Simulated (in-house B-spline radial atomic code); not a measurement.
# Ionising Th⁶⁺ with different functionals

Computed with a radial B-spline atomic code at the basis-set limit: scalar-relativistic (spin-free X2C) Hamiltonian, Fermi nucleus of rms radius 5.7848 fm, spin-polarised at highest spin, spherical fractional occupations for the functionals, and exact exchange of hybrids averaged over the configuration. The ionisation energy is the difference of two self-consistent energies, [Xe] 4f14 5d10 6s2 6p4 → [Xe] 4f14 5d10 6s2 6p3, without Breit or QED terms; ε is the level of the shell that loses the electron (its least bound occupied spin orbital). There is no spin-orbit coupling in this Hamiltonian.

```
   method                    rung  ΔSCF (eV)  -ε(6p) (eV)
     PBE0           global hybrid          ?            ?
    B3LYP           global hybrid      84.91        80.07
    TPSSh           global hybrid      84.46        79.19
BHandHLYP           global hybrid      84.66        81.71
  r2SCAN0           global hybrid      84.20        80.08
    B97-1           global hybrid      84.83        79.96
    HSE06  range-separated hybrid      84.68        79.82
    wB97X  range-separated hybrid      84.97        82.94
CAM-B3LYP  range-separated hybrid          ?            ?
  LC-wPBE  range-separated hybrid      84.77        83.38
```

**Question.** What does CAM-B3LYP give?

**Answer.** ΔSCF 84.97 eV, and -ε(6p) = 81.93 eV.

**Question.** What does PBE0 give?

**Answer.** ΔSCF 84.63 eV, and -ε(6p) = 80.22 eV.

**Question.** Among the functionals, which spreads more, the ΔSCF values or the orbital energies?

**Answer.** The orbital energies: ΔSCF values span about 0.77 eV and the orbital energies 4.18 eV; here energy differences depend much less on the functional than eigenvalues do.

**Question.** How do they compare with the NIST value?

**Answer.** NIST lists 82 eV ± 2 (tabulated theory, ground level to ground level). Errors run from +2.20 to +2.97 eV; all lie within about twice that uncertainty, so the table can't rank the methods.

Run times: 10 timed runs behind this took 1.1 to 6 s of wall time each (median 1.4 s), on one thread (processor not recorded).
